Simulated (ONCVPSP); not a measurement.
## osmium: ONCV pseudisation with LDA (Perdew-Wang 92), fully relativistic reference atom.

Input for ONCVPSP 4.0.1:

```
# ATOM AND REFERENCE CONFIGURATION
# atsym  z   nc   nv     iexc    psfile
  Os 76.00    9    5  -001012      upf
#
#   n    l    f
    1    0    2.00
    2    0    2.00
    2    1    6.00
    3    0    2.00
    3    1    6.00
    3    2   10.00
    4    0    2.00
    4    1    6.00
    4    2   10.00
    4    3   14.00
    5    0    2.00
    5    1    6.00
    5    2    6.00
    6    0    2.00
#
# PSEUDOPOTENTIAL AND OPTIMIZATION
# lmax
    3
#
#   l,   rc,      ep,       ncon, nbas, qcut
    0    1.55    0.00    3    6    7.20
    1    1.60    0.00    5    9    8.30
    2    2.15    0.00    4    8    7.90
    3    0.70    0.00    4    9   28.30
#
# LOCAL POTENTIAL
# lloc, lpopt,  rc(5),   dvloc0
    4    2    0.65    2.00
#
# VANDERBILT-KLEINMAN-BYLANDER PROJECTORs
# l, nproj, debl
    0    2    0.60
    1    2    1.30
    2    2    3.70
    3    2    1.70
#
# MODEL CORE CHARGE
# icmod, fcfact, rcfact
    3    4.00    1.60
#
# LOG DERIVATIVE ANALYSIS
# epsh1, epsh2, depsh
   -5.00    5.00    0.04
#
# OUTPUT GRID
# rlmax, drl
    6.00    0.01
#
# TEST CONFIGURATIONS
# ncnf
    4
# nvcnf
#   n    l    f
    5
    4    3   14.00
    5    0    2.00
    5    1    6.00
    5    2    6.00
    6    0    1.00
#
    5
    4    3   14.00
    5    0    2.00
    5    1    6.00
    5    2    6.00
    6    0    0.00
#
    5
    4    3   14.00
    5    0    2.00
    5    1    6.00
    5    2    5.00
    6    0    0.00
#
    5
    4    3   14.00
    5    0    2.00
    5    1    5.00
    5    2    6.00
    6    0    2.00
#
```

Command:

```bash
oncvpspr.x < Os.dat > Os.out
```

The program printed (shortened: citation, most of the input echo, consistency checks and plot data are left out):

```
ONCVPSP  (Optimized Norm-Conservinng Vanderbilt PSeudopotential)
relativistic version 4.0.1

#   n    l    f        energy (Ha)
    1    0    2.00    -2.7087633D+03
    2    0    2.00    -4.7146097D+02
    2    1    6.00    -3.9526067D+02    -4.5147830D+02
    3    0    2.00    -1.0969045D+02
    3    1    6.00    -8.8486266D+01    -1.0074281D+02
    3    2   10.00    -7.0807989D+01    -7.3464772D+01
    4    0    2.00    -2.3122297D+01
    4    1    6.00    -1.6482382D+01    -1.9370377D+01
    4    2   10.00    -9.7840401D+00    -1.0318928D+01
    4    3   14.00    -1.8707025D+00    -1.9739472D+00
    5    0    2.00    -3.3669187D+00
    5    1    6.00    -1.7507924D+00    -2.2054700D+00
    5    2    6.00    -2.2260525D-01    -2.6143159D-01
    6    0    2.00    -2.3460666D-01

Reference configufation results
  iterations    26
  all-electron total energy (Ha)   -1.72718939D+04

Begin loop to  construct optimized pseudo wave functions
and semi-local pseudopoentials for all angular momenta

Calculating optimized projector #   1

 for l=   0

    Fraction of norm inside rc  0.936474
    Optimizing pswf for qcut=   7.21 a_B^-1,  ecut=  25.98 Ha
    Residual kinetic energy error=  2.49D-05 Ha

    Energy error per electron        Cutoff
         Ha          eV             Ha
         0.01000     0.27211       15.57
         0.00100     0.02721       20.11
         0.00010     0.00272       23.49
         0.00001     0.00027       45.16

Calculating optimized projector #   2

 for l=   0

    Fraction of norm inside rc  0.056069
    Optimizing pswf for qcut=   7.21 a_B^-1,  ecut=  25.98 Ha
    Residual kinetic energy error=  1.77D-05 Ha

    Energy error per electron        Cutoff
         Ha          eV             Ha
         0.01000     0.27211       12.87
         0.00100     0.02721       19.01
         0.00010     0.00272       23.07
         0.00001     0.00027       29.33

WARNING wellstate: negative energy specified for n= 6 l=  1
WARNING scattering state with energy  0.25000000
WARNING will be used for the first projector

   Wellstate for l =  1  n =  6 kap= -2
     eigenvalue =   0.2500
     asymptotic potential =   0.7500
     half-point radius =  3.5433

Calculating optimized projector #   1

 for l=   1

    Fraction of norm inside rc  0.845046
    Optimizing pswf for qcut=   8.31 a_B^-1,  ecut=  34.51 Ha
    Residual kinetic energy error=  4.03D-05 Ha

    Energy error per electron        Cutoff
         Ha          eV             Ha
         0.01000     0.27211       20.29
         0.00100     0.02721       27.19
         0.00010     0.00272       32.28
         0.00001     0.00027       85.65

Calculating optimized projector #   2

 for l=   1

    Fraction of norm inside rc  0.075028
    Optimizing pswf for qcut=   8.31 a_B^-1,  ecut=  34.51 Ha
    Residual kinetic energy error=  1.81D-05 Ha

    Energy error per electron        Cutoff
         Ha          eV             Ha
         0.01000     0.27211       10.56
         0.00100     0.02721       24.87
         0.00010     0.00272       30.75
         0.00001     0.00027       38.38

   Wellstate for l =  1  n =  6 kap=  1
     eigenvalue =  -0.9055

Calculating optimized projector #   1

 for l=   1

    Fraction of norm inside rc  0.903180
    Optimizing pswf for qcut=   8.31 a_B^-1,  ecut=  34.51 Ha
    Residual kinetic energy error=  3.82D-05 Ha

    Energy error per electron        Cutoff
         Ha          eV             Ha
         0.01000     0.27211       15.79
         0.00100     0.02721       26.34
         0.00010     0.00272       31.90
         0.00001     0.00027       85.95

Calculating optimized projector #   2

 for l=   1

    Fraction of norm inside rc  0.075065
    Optimizing pswf for qcut=   8.31 a_B^-1,  ecut=  34.51 Ha
    Residual kinetic energy error=  2.22D-05 Ha

    Energy error per electron        Cutoff
         Ha          eV             Ha
         0.01000     0.27211        9.84
         0.00100     0.02721       23.98
         0.00010     0.00272       30.77
         0.00001     0.00027       43.32

   Wellstate for l =  2  n =  8 kap= -3
     eigenvalue =   3.4774
     asymptotic potential =   3.9774
     half-point radius =  4.1149

Calculating optimized projector #   1

 for l=   2

    Fraction of norm inside rc  0.714634
    Optimizing pswf for qcut=   7.91 a_B^-1,  ecut=  31.26 Ha
    Residual kinetic energy error=  8.71D-09 Ha

    Energy error per electron        Cutoff
         Ha          eV             Ha
         0.01000     0.27211       12.87
         0.00100     0.02721       17.12
         0.00010     0.00272       20.90
         0.00001     0.00027       24.06

Calculating optimized projector #   2

 for l=   2

    Fraction of norm inside rc  0.151607
    Optimizing pswf for qcut=   7.91 a_B^-1,  ecut=  31.26 Ha
    Residual kinetic energy error=  2.26D-08 Ha

    Energy error per electron        Cutoff
         Ha          eV             Ha
         0.01000     0.27211       14.46
         0.00100     0.02721       18.50
         0.00010     0.00272       21.91
         0.00001     0.00027       25.17

   Wellstate for l =  2  n =  8 kap=  2
     eigenvalue =   3.4386

Calculating optimized projector #   1

 for l=   2

    Fraction of norm inside rc  0.750457
    Optimizing pswf for qcut=   7.91 a_B^-1,  ecut=  31.26 Ha
    Residual kinetic energy error=  1.18D-08 Ha

    Energy error per electron        Cutoff
         Ha          eV             Ha
         0.01000     0.27211       13.51
         0.00100     0.02721       17.84
         0.00010     0.00272       21.43
         0.00001     0.00027       24.67

Calculating optimized projector #   2

 for l=   2

    Fraction of norm inside rc  0.155515
    Optimizing pswf for qcut=   7.91 a_B^-1,  ecut=  31.26 Ha
    Residual kinetic energy error=  5.77D-08 Ha

    Energy error per electron        Cutoff
         Ha          eV             Ha
         0.01000     0.27211       15.07
         0.00100     0.02721       19.14
         0.00010     0.00272       22.72
         0.00001     0.00027       25.92

WARNING wellstate: negative energy specified for n= 5 l=  3
WARNING scattering state with energy  0.25000000
WARNING will be used for the first projector

   Wellstate for l =  3  n =  5 kap= -4
     eigenvalue =   0.2500
     asymptotic potential =   0.7500
     half-point radius = 11.9187

Calculating optimized projector #   1

 for l=   3

    Fraction of norm inside rc  0.756107
    Optimizing pswf for qcut=  28.29 a_B^-1,  ecut= 400.29 Ha
    Residual kinetic energy error=  1.47D-07 Ha

    Energy error per electron        Cutoff
         Ha          eV             Ha
         0.01000     0.27211      268.53
         0.00100     0.02721      306.23
         0.00010     0.00272      337.84
         0.00001     0.00027      362.38

Calculating optimized projector #   2

 for l=   3

    Fraction of norm inside rc  0.000212
    Optimizing pswf for qcut=  28.29 a_B^-1,  ecut= 400.29 Ha
    Residual kinetic energy error=  9.26D-11 Ha

    Energy error per electron        Cutoff
         Ha          eV             Ha
         0.01000     0.27211       32.20
         0.00100     0.02721      134.37
         0.00010     0.00272      202.74
         0.00001     0.00027      254.69

   Wellstate for l =  3  n =  5 kap=  3
     eigenvalue =  -0.2739

Calculating optimized projector #   1

 for l=   3

    Fraction of norm inside rc  0.765813
    Optimizing pswf for qcut=  28.29 a_B^-1,  ecut= 400.29 Ha
    Residual kinetic energy error=  1.55D-07 Ha

    Energy error per electron        Cutoff
         Ha          eV             Ha
         0.01000     0.27211      269.52
         0.00100     0.02721      307.17
         0.00010     0.00272      338.00
         0.00001     0.00027      363.03

Calculating optimized projector #   2

 for l=   3

    Fraction of norm inside rc  0.000198
    Optimizing pswf for qcut=  28.29 a_B^-1,  ecut= 400.29 Ha
    Residual kinetic energy error=  9.59D-11 Ha

    Energy error per electron        Cutoff
         Ha          eV             Ha
         0.01000     0.27211       29.65
         0.00100     0.02721      133.98
         0.00010     0.00272      202.68
         0.00001     0.00027      254.79

Construct Vanderbilt / Kleinmman-Bylander projectors

B matrix Hermiticity error, ll=  0  kap= -1
   1   2    4.8698D-04

  Orthonormal projector coefficients  2.2751E+01  2.4990E+00

B matrix Hermiticity error, ll=  1  kap= -2
   1   2    3.0249D-04

  Orthonormal projector coefficients  1.8762E+01  1.9376E+00

B matrix Hermiticity error, ll=  1  kap=  1
   1   2    3.9181D-04

  Orthonormal projector coefficients  1.8436E+01  2.0953E+00

B matrix Hermiticity error, ll=  2  kap= -3
   1   2    2.8963D-04

  Orthonormal projector coefficients  1.1694E+01  9.4048E-01

B matrix Hermiticity error, ll=  2  kap=  2
   1   2    3.0730D-04

  Orthonormal projector coefficients  1.2038E+01  1.0513E+00

B matrix Hermiticity error, ll=  3  kap= -4
   1   2    5.1009D-05

  Orthonormal projector coefficients -7.1861E+01 -1.8301E+01

B matrix Hermiticity error, ll=  3  kap=  3
   1   2    5.2638D-05

  Orthonormal projector coefficients -7.2419E+01 -1.8520E+01

 Orthonormal scalar projector coefficients, l =  1
  1.8615E+01  2.0142E+00  1.3588E-02  7.7294E-04

 Orthonormal spin-orbit projector coefficients, l =  1
  1.1871E+00 -1.1448E+00  8.3752E-02 -1.3840E-02

 Orthonormal scalar projector coefficients, l =  2
  1.1826E+01  9.8704E-01  3.1230E-03  3.2272E-05

 Orthonormal spin-orbit projector coefficients, l =  2
 -3.0337E-01  1.0176E-01  2.0754E-02 -8.1605E-04

 Orthonormal scalar projector coefficients, l =  3
 -7.2100E+01 -1.8395E+01 -1.5326E-05 -1.5579E-06

 Orthonormal spin-orbit projector coefficients, l =  3
  1.6578E-01  5.7810E-02 -1.4358E-03 -2.5569E-04

Model core correction analysis
  based on d2Exc/dn_idn_j

d2excae - all-electron derivatives

   -2.334043D-02   -9.251805D-03   -6.670730D-03   -2.534115D-03
   -7.290295D-04
   -9.251773D-03   -2.044386D-02   -1.790256D-02   -8.886468D-03
   -1.495022D-03
   -6.670713D-03   -1.790257D-02   -1.745865D-02   -1.091187D-02
   -2.312294D-03
   -2.534113D-03   -8.886489D-03   -1.091188D-02   -1.245927D-02
   -8.526611D-03
   -7.290298D-04   -1.495022D-03   -2.312265D-03   -8.525995D-03
   -1.741474D-02

d2excps - pseudofunction derivatives with no core correction

   -5.289006D-02   -1.970220D-02   -1.121742D-02   -3.572767D-03
   -1.597578D-03
   -1.970228D-02   -2.603812D-02   -2.362382D-02   -1.207770D-02
   -1.992146D-03
   -1.121741D-02   -2.362379D-02   -2.436009D-02   -1.529223D-02
   -3.068212D-03
   -3.572770D-03   -1.207774D-02   -1.529227D-02   -1.685884D-02
   -1.086549D-02
   -1.597597D-03   -1.992147D-03   -3.068141D-03   -1.086428D-02
   -2.129947D-02

rms 2nd derivative error    7.447878E-03

rmatch, rhocmatch    0.6325   54.8613

Teter function model core charge with specified parameters

d2excps - pseudofunction derivatives with core correction

   -3.554268D-02   -1.322334D-02   -7.802311D-03   -2.671642D-03
   -1.067531D-03
   -1.322334D-02   -1.961817D-02   -1.888212D-02   -1.043705D-02
   -1.599709D-03
   -7.802286D-03   -1.888207D-02   -2.045476D-02   -1.384295D-02
   -2.814445D-03
   -2.671632D-03   -1.043703D-02   -1.384293D-02   -1.627154D-02
   -1.078866D-02
   -1.067533D-03   -1.599696D-03   -2.814368D-03   -1.078744D-02
   -2.126930D-02

rms 2nd derivative error    3.206155E-03

Pseudoatom total energy -449.056421

Diagnostic tests using Vanderbilt-Kleinman-Bylander pseudopotentials
  relativistic with J = L +/- 1/2 projectors

   l  kap   rcore       rmatch      e in        delta e    norm test   slope test

   0  -1   1.5516028   1.5987128  -3.3669187  -0.0000291   0.9998442   0.9998288
   0  -1   1.5516028   1.5987128  -0.2346067   0.0000085   1.0000609   1.0000401

   1  -2   1.6083050   1.6571367  -1.7507924  -0.0000081   1.0001627   1.0001793
   1   1   1.6083050   1.6571367  -2.2054700   0.0000001   1.0001956   1.0001943
   1  -2   1.6083050   1.6571367   0.2500000   0.0000133   1.0004290   1.0004290
   1   1   1.6083050   1.6571367   0.1778115   0.0000281   1.0004179   1.0004179

   2  -3   2.1561029   2.2215668  -0.2226052  -0.0000019   1.0000492   1.0000653
   2   2   2.1561029   2.2215668  -0.2614316   0.0000013   1.0000575   1.0000543
   2  -3   2.1561029   2.2215668   3.4773948   0.0000505   1.0002011   1.0002011
   2   2   2.1561029   2.2215668   3.4604513   0.0000478   1.0002010   1.0002010

   3  -4   0.7002435   0.7215044  -1.8707025  -0.0001896   1.0006276   1.0007796
   3   3   0.7002435   0.7215044  -1.9739472   0.0003952   1.0007365   1.0004117
   3  -4   0.7002435   0.7215044   0.2500000  -0.0001182   1.0010588   1.0010588
   3   3   0.7002435   0.7215044   0.2499616  -0.0000988   1.0010883   1.0010883

Diagnostic tests using Vanderbilt-Kleinman-Bylander pseudopotentials
  relativistic with scalar and spin-orbit non-local projectors

   l  kap   rcore       rmatch      e in        delta e    norm test   slope test

   0  -1   1.5516028   1.5987128  -3.3669187  -0.0000291   0.9998442   0.9998288
   0  -1   1.5516028   1.5987128  -0.2346067   0.0000085   1.0000609   1.0000401

   1  -2   1.6083050   1.6571367  -1.7507924  -0.0014512   1.0003601   0.9996613
   1   1   1.6083050   1.6571367  -2.2054700  -0.0013876   1.0003192   0.9998295
   1  -2   1.6083050   1.6571367   0.2500000  -0.0010012   1.0001169   1.0001169
   1   1   1.6083050   1.6571367   0.1778115  -0.0003288   1.0001877   1.0001877

   2  -3   2.1561029   2.2215668  -0.2226052  -0.0005202   1.0002927   0.9988718
   2   2   2.1561029   2.2215668  -0.2614316  -0.0005468   1.0003428   0.9990705
   2  -3   2.1561029   2.2215668   3.4773948   0.0000423   1.0001819   1.0001819
   2   2   2.1561029   2.2215668   3.4604513   0.0000447   1.0001979   1.0001979

   3  -4   0.7002435   0.7215044  -1.8707025  -0.0001888   1.0006276   1.0007798
   3   3   0.7002435   0.7215044  -1.9739472   0.0003959   1.0007365   1.0004119
   3  -4   0.7002435   0.7215044   0.2500000  -0.0001173   1.0010588   1.0010588
   3   3   0.7002435   0.7215044   0.2499616  -0.0000978   1.0010883   1.0010883

Ghost test for J = L + 1/2

 Testing for bound ghosts
   n   l    E NL Schr. Eq   E Basis Diag.   E Cutoff

   1   0       -3.366948       -3.366444     53.43
       0                       -3.082945     53.43  WARNING - GHOST(-)
   2   0       -0.234598       -0.168724     53.43

   2   1       -1.750801       -1.750781    153.36

   3   2       -0.222607       -0.221778     74.19

   4   3       -1.870892       -1.865016   1006.82

 Testing for highly-localized positive-energy ghosts
       l    <radius>/rc     E Basis Diag.   E Cutoff

       1        0.479808        6.772225    153.36  WARNING - GHOST(+)

Ghost test for J = L - 1/2

 Testing for bound ghosts
   n   l    E NL Schr. Eq   E Basis Diag.   E Cutoff

   1   0       -3.366948       -3.366444     53.43
       0                       -3.082945     53.43  WARNING - GHOST(-)
   2   0       -0.234598       -0.168724     53.43

   2   1       -2.205470       -2.205459    153.36

   3   2       -0.261430       -0.260888     74.19

   4   3       -1.973552       -1.968342   1006.82

 Testing for highly-localized positive-energy ghosts
       l    <radius>/rc     E Basis Diag.   E Cutoff

       1        0.810894        8.819564    153.36  WARNING - GHOST(+)

Test configuration 0

   n   l kap    f        eae           eps        diff
   1   0  -1  2.0000-2708.76333554
   2   0  -1  2.0000 -471.46096964
   2   1  -2  4.0000 -395.26066720
   2   1   1  2.0000 -451.47830284
   3   0  -1  2.0000 -109.69045221
   3   1  -2  4.0000  -88.48626554
   3   1   1  2.0000 -100.74281243
   3   2  -3  6.0000  -70.80798856
   3   2   2  4.0000  -73.46477218
   4   0  -1  2.0000  -23.12229717
   4   1  -2  4.0000  -16.48238240
   4   1   1  2.0000  -19.37037709
   4   2  -3  6.0000   -9.78404013
   4   2   2  4.0000  -10.31892802
   4   3  -4  8.0000   -1.87070248   -1.87089207   -1.90E-04
   4   3   3  6.0000   -1.97394724   -1.97355208    3.95E-04
   5   0  -1  2.0000   -3.36691873   -3.36694779   -2.91E-05
   5   1  -2  4.0000   -1.75079245   -1.75080051   -8.06E-06
   5   1   1  2.0000   -2.20546999   -2.20546988    1.08E-07
   5   2  -3  3.6000   -0.22260525   -0.22260714   -1.89E-06
   5   2   2  2.4000   -0.26143159   -0.26143033    1.25E-06
   6   0  -1  2.0000   -0.23460666   -0.23459819    8.47E-06

    Total energies and differences
      AE_ref= -1.72718939E+04  AE_tst= -1.72718939E+04  dif=  0.00E+00
      PS_ref= -4.49056421E+02  PS_tst= -4.49056421E+02  dif=  8.07E-12
      PSP excitation error= -8.07E-12

Test configuration 1

   n   l kap    f        eae           eps        diff
   1   0  -1  2.0000-2709.06320960
   2   0  -1  2.0000 -471.75829154
   2   1  -2  4.0000 -395.55801957
   2   1   1  2.0000 -451.77584170
   3   0  -1  2.0000 -109.98805307
   3   1  -2  4.0000  -88.78386971
   3   1   1  2.0000 -101.04040558
   3   2  -3  6.0000  -71.10540756
   3   2   2  4.0000  -73.76217610
   4   0  -1  2.0000  -23.42005037
   4   1  -2  4.0000  -16.78011290
   4   1   1  2.0000  -19.66811835
   4   2  -3  6.0000  -10.08168739
   4   2   2  4.0000  -10.61658374
   4   3  -4  8.0000   -2.16834682   -2.17071234   -2.37E-03
   4   3   3  6.0000   -2.27159060   -2.27341018   -1.82E-03
   5   0  -1  2.0000   -3.66486861   -3.66544093   -5.72E-04
   5   1  -2  4.0000   -2.04944148   -2.04946708   -2.56E-05
   5   1   1  2.0000   -2.50380854   -2.50398518   -1.77E-04
   5   2  -3  3.6000   -0.51340012   -0.51332624    7.39E-05
   5   2   2  2.4000   -0.55379912   -0.55372965    6.95E-05
   6   0  -1  1.0000   -0.49487516   -0.49494250   -6.73E-05

    Total energies and differences
      AE_ref= -1.72718939E+04  AE_tst= -1.72715315E+04  dif=  3.62E-01
      PS_ref= -4.49056421E+02  PS_tst= -4.48694010E+02  dif=  3.62E-01
      PSP excitation error= -2.30E-05

Test configuration 2

   n   l kap    f        eae           eps        diff
   1   0  -1  2.0000-2709.40329594
   2   0  -1  2.0000 -472.09489268
   2   1  -2  4.0000 -395.89466701
   2   1   1  2.0000 -452.11275398
   3   0  -1  2.0000 -110.32469750
   3   1  -2  4.0000  -89.12051291
   3   1   1  2.0000 -101.37705868
   3   2  -3  6.0000  -71.44185232
   3   2   2  4.0000  -74.09861091
   4   0  -1  2.0000  -23.75675680
   4   1  -2  4.0000  -17.11677545
   4   1   1  2.0000  -20.00480827
   4   2  -3  6.0000  -10.41822395
   4   2   2  4.0000  -10.95313802
   4   3  -4  8.0000   -2.50474075   -2.50995392   -5.21E-03
   4   3   3  6.0000   -2.60799556   -2.61271176   -4.72E-03
   5   0  -1  2.0000   -4.00073682   -4.00209853   -1.36E-03
   5   1  -2  4.0000   -2.38506786   -2.38515466   -8.68E-05
   5   1   1  2.0000   -2.83966172   -2.84011546   -4.54E-04
   5   2  -3  3.6000   -0.83661636   -0.83646390    1.52E-04
   5   2   2  2.4000   -0.87894802   -0.87880971    1.38E-04
   6   0  -1  0.0000   -0.77783020   -0.77783020    0.00E+00

    Total energies and differences
      AE_ref= -1.72718939E+04  AE_tst= -1.72708966E+04  dif=  9.97E-01
      PS_ref= -4.49056421E+02  PS_tst= -4.48058941E+02  dif=  9.97E-01
      PSP excitation error= -1.62E-04

Test configuration 3

   n   l kap    f        eae           eps        diff
   1   0  -1  2.0000-2709.90998883
   2   0  -1  2.0000 -472.60350707
   2   1  -2  4.0000 -396.40328353
   2   1   1  2.0000 -452.62130308
   3   0  -1  2.0000 -110.83058297
   3   1  -2  4.0000  -89.62635472
   3   1   1  2.0000 -101.88308712
   3   2  -3  6.0000  -71.94823466
   3   2   2  4.0000  -74.60508269
   4   0  -1  2.0000  -24.26165628
   4   1  -2  4.0000  -17.62163610
   4   1   1  2.0000  -20.50971923
   4   2  -3  6.0000  -10.92307346
   4   2   2  4.0000  -11.45801733
   4   3  -4  8.0000   -3.00848010   -3.01136872   -2.89E-03
   4   3   3  6.0000   -3.11183416   -3.11417874   -2.34E-03
   5   0  -1  2.0000   -4.49647535   -4.49755689   -1.08E-03
   5   1  -2  4.0000   -2.86916213   -2.86926734   -1.05E-04
   5   1   1  2.0000   -3.33012307   -3.33048158   -3.59E-04
   5   2  -3  3.0000   -1.27759773   -1.27749549    1.02E-04
   5   2   2  2.0000   -1.32473842   -1.32461570    1.23E-04
   6   0  -1  0.0000   -1.13170372   -1.13170372    0.00E+00

    Total energies and differences
      AE_ref= -1.72718939E+04  AE_tst= -1.72698253E+04  dif=  2.07E+00
      PS_ref= -4.49056421E+02  PS_tst= -4.46987821E+02  dif=  2.07E+00
      PSP excitation error= -2.32E-05

Test configuration 4

   n   l kap    f        eae           eps        diff
   1   0  -1  2.0000-2709.31501471
   2   0  -1  2.0000 -471.99126988
   2   1  -2  4.0000 -395.79227167
   2   1   1  2.0000 -452.01216694
   3   0  -1  2.0000 -110.21233590
   3   1  -2  4.0000  -89.00821662
   3   1   1  2.0000 -101.26536328
   3   2  -3  6.0000  -71.32973421
   3   2   2  4.0000  -73.98671288
   4   0  -1  2.0000  -23.64326647
   4   1  -2  4.0000  -17.00334099
   4   1   1  2.0000  -19.89137763
   4   2  -3  6.0000  -10.30418542
   4   2   2  4.0000  -10.83921083
   4   3  -4  8.0000   -2.38628791   -2.38818522   -1.90E-03
   4   3   3  6.0000   -2.48987013   -2.49116564   -1.30E-03
   5   0  -1  2.0000   -3.85215578   -3.85549962   -3.34E-03
   5   1  -2  3.3333   -2.21294327   -2.21395854   -1.02E-03
   5   1   1  1.6667   -2.67984137   -2.68146877   -1.63E-03
   5   2  -3  3.6000   -0.62247898   -0.62250023   -2.13E-05
   5   2   2  2.4000   -0.66823240   -0.66821445    1.79E-05
   6   0  -1  2.0000   -0.54060393   -0.54066398   -6.01E-05

    Total energies and differences
      AE_ref= -1.72718939E+04  AE_tst= -1.72697648E+04  dif=  2.13E+00
      PS_ref= -4.49056421E+02  PS_tst= -4.46926814E+02  dif=  2.13E+00
      PSP excitation error= -5.83E-04
```

Note: ghosts flagged at negative energy: s at -83.9 eV; GHOST(+) flagged for p3/2 at 184.3 eV, p1/2 at 240.0 eV. A true bound ghost makes a file unfit for plane-wave use.

The run took about 8.4 s on one core of a shared server CPU.
